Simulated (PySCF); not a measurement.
A mixed set of molecules.

All values: CAM-B3LYP/def2-SVPD (PySCF) at PBE0-D3(BJ)/def2-SVP geometries, gas phase, one conformer each. Core orbitals are frozen in the response; Δα² is half the sum of the squared differences of the principal polarisabilities. The calculation is non-relativistic, for bromine too. Dipoles and anisotropies that the point group forbids are given as zero.

Question: Rank by polarisability anisotropy Δα, highest first.
A. `Fc1cc(F)c(F)c(F)c1F`
B. `BrC(Br)(Br)Br`
C. `[F:1][SiH2:2][CH2:3][SiH3:4]` with F1–Si2–C3–Si4 -57°
D. `[CH3:1][C:2]#[C:3][C@@H:4]1[CH2:5][Si@@H:6]([NH2:7])[O:8][SiH2:9]1` with C5–Si6–N7–H 50° and -164°, C3–C4–C5–Si6 -80°, C4–C5–Si6–N7 -152°, C5–Si6–O8–Si9 9°, Si6–O8–Si9–C4 10°
E. `[O:1]=[C:2]([Cl:3])[CH:4]1[CH2:5][CH2:6][CH2:7][CH2:8][CH2:9]1` with O1–C2–C4–C5 127°, C2–C4–C5–C6 -71°, C4–C5–C6–C7 -56°, C5–C6–C7–C8 55°, C6–C7–C8–C9 -54°

Answer: A (6.29 Å³), D (6.06 Å³), E (3.47 Å³), C (2.51 Å³), B (0.00 Å³).

Question: Rank by vertical ionisation energy (ΔSCF), lowest first.
A. `O=C(Cl)C1CCCCC1`
B. `F[SiH2]C[SiH3]`
C. `CC#C[C@@H]1C[Si@@H](N)O[SiH2]1`

Answer: C (8.81 eV), A (10.51 eV), B (11.13 eV).

Question: Rank by HOMO energy, lowest first.
A. `BrC(Br)(Br)Br`
B. `Fc1cc(F)c(F)c(F)c1F`
C. `O=C(Cl)C1CCCCC1`
D. `CC#C[C@@H]1C[Si@@H](N)O[SiH2]1`
E. `F[SiH2]C[SiH3]`

Answer: E (-10.30 eV), C (-9.76 eV), A (-9.61 eV), B (-9.05 eV), D (-8.14 eV).

All values together:

```
                        SMILES     formula  μ (D)  HOMO (eV)  LUMO (eV)  α (Å³)  Δα (Å³)  electrons  α per electron (Å³)  ΔSCF removal energy (eV)
CC#C[C@@H]1C[Si@@H](N)O[SiH2]1  C5H11NOSi2   0.99      -8.14       1.08   17.29     6.06         84                0.206                      8.81
               O=C(Cl)C1CCCCC1    C7H11ClO   3.05      -9.76       0.04   14.15     3.47         78                0.181                     10.51
                F[SiH2]C[SiH3]     CH7FSi2   2.02     -10.30       0.95    9.84     2.51         50                0.197                     11.13
           Fc1cc(F)c(F)c(F)c1F       C6HF5   1.47      -9.05      -0.13   10.34     6.29         82                0.126                         –
                 BrC(Br)(Br)Br        CBr4   0.00      -9.61      -1.47   14.44     0.00        146                0.099                         –
```

Conformers: `[CH3:1][C:2]#[C:3][C@@H:4]1[CH2:5][Si@@H:6]([NH2:7])[O:8][SiH2:9]1` with C5–Si6–N7–H 50° and -164°, C3–C4–C5–Si6 -80°, C4–C5–Si6–N7 -152°, C5–Si6–O8–Si9 9°, Si6–O8–Si9–C4 10°; `[O:1]=[C:2]([Cl:3])[CH:4]1[CH2:5][CH2:6][CH2:7][CH2:8][CH2:9]1` with O1–C2–C4–C5 127°, C2–C4–C5–C6 -71°, C4–C5–C6–C7 -56°, C5–C6–C7–C8 55°, C6–C7–C8–C9 -54°; `[F:1][SiH2:2][CH2:3][SiH3:4]` with F1–Si2–C3–Si4 -57°.

A dash marks a removal energy that wasn't run or isn't settled.

Timing: 5 timed runs behind this (TDDFT CAM-B3LYP/def2-SVPD; inputs of 5 to 20 atoms) needed 31 s to 17 min of wall time each (median 2.7 min), on 1 to 2 threads of various AMD EPYC and Arm Neoverse processors. The hosts were shared with other jobs, which can slow a run.
